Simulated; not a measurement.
`B[SiH2]OCC` + `BO` → `BOCC` + `B[SiH2]O`  (substitution at a C–O bond)

Computed with an electronic-structure code on PBE0-D4/def2-TZVP structures; ΔE is electronic, products minus reactants. CCSD(T)/CBS adds triple-zeta CCSD(T) − MP2 to the extrapolated MP2 energy (def2 sets, frozen cores). This one scheme is used for every species. Functionals use def2-TZVPP. B3LYP here is the variant with VWN-RPA as its local correlation; programs differ in this. One conformer a species, not always the lowest.

(1) Is it downhill or uphill in electronic energy at CCSD(T)/CBS, and by how much? (Estimate.)

(2) What do these levels give: revPBE-D4, r2SCAN0-D4, BLYP, B3LYP, HF/CBS(def2), CCSD/CBS(def2)? (Best estimate.)

Largest T1 diagnostic among the species: 0.014.

## Answers

(1) Computed: Downhill: ΔE = -1.1 kcal/mol.

(2) Computed: revPBE-D4 -0.8, r2SCAN0-D4 -1.0, BLYP -1.8, B3LYP -1.6, HF/CBS(def2) -0.9, CCSD/CBS(def2) -1.1 kcal/mol.

Leaving LDA and LC-ωPBE aside and taking each functional with its dispersion term where it has one, the values, not all of them listed here, spread over 0.7 kcal/mol, from B2PLYP to BHLYP-D4. The D4 term adds +0.8 kcal/mol with B3LYP and +0.5 kcal/mol with PBE0; it sums over pairs of atoms, weighted by their polarisabilities, and B3LYP, whose exchange is more repulsive, gets the larger term. At CCSD(T), def2-SVP lies +2.0 kcal/mol from the extrapolated value and def2-TZVPP +0.2 kcal/mol.

Wall times of runs on species here (5 to 14 atoms): revPBE-D4/def2-TZVPP single point (4 runs), 0.55 to 2.7 s each; PBE0-D4/def2-TZVP vibrational analysis (4 runs), 13 s to 3.8 min each. They ran on 2 to 4 threads of Arm Neoverse V1 or Arm Neoverse V2 (where recorded). Some hosts were shared, so the times are rough. The program was a development build.
